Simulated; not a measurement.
Isolated molecules relaxed with PBE0-D4/def2-TZVP; ΔE leaves out vibrations. CBS: MP2 limit from def2 TZ/QZ plus the TZ coupled-cluster correction, frozen cores. This one scheme is used for every species. Functionals use def2-TZVPP. HSE06 is defined as in plane-wave codes. Scalar relativity is left out up to krypton. One conformer a species, not always the lowest.

Reaction (ligand exchange at a Zn–C bond): `S[CH2][ZnH]` + `C[SiH2]N` → `C[SiH2][NH][ZnH]` + CH₃SH

**Question.** Is it downhill or uphill in electronic energy at CCSD(T)/CBS, and by how much? (Best estimate.)

**Answer.** The program gave: Downhill: ΔE = -60.7 kJ/mol.

**Question.** What do these levels give: BLYP-D4, r2SCAN-D4, HSE06-D4, HSE06, HF/def2-QZVPP, MP2/CBS(def2)? (Estimate.)

**Answer.** The calculation gave: BLYP-D4 -58.2, r2SCAN-D4 -59.6, HSE06-D4 -55.5, HSE06 -53.8, HF/def2-QZVPP -66.9, MP2/CBS(def2) -61.4 kJ/mol.

Largest T1 diagnostic among the species: 0.014.

From BLYP to BHLYP (50 % exact exchange), in def2-TZVPP and without D4, ΔE moves by −6.0 kJ/mol. Leaving LDA and LC-ωPBE aside and taking each functional with its dispersion term where it has one, the values, not all of them listed here, spread over 9.5 kJ/mol, from BHLYP-D4 to PBE-D4. At CCSD(T), def2-SVP lies −9.5 kJ/mol from the extrapolated value and def2-TZVPP −2.3 kJ/mol.

Wall-clock times of runs on species here (6 to 11 atoms): CCSD(T)/def2-SVP single point (2 runs), 0.2 to 2 s each; PBE0-D4/def2-TZVP vibrational analysis (4 runs), 7.5 s to 2.6 min each. They ran on 2 to 4 threads of various Arm Neoverse and Intel Xeon processors (where recorded). Some hosts were shared with other jobs. The program was a development build.
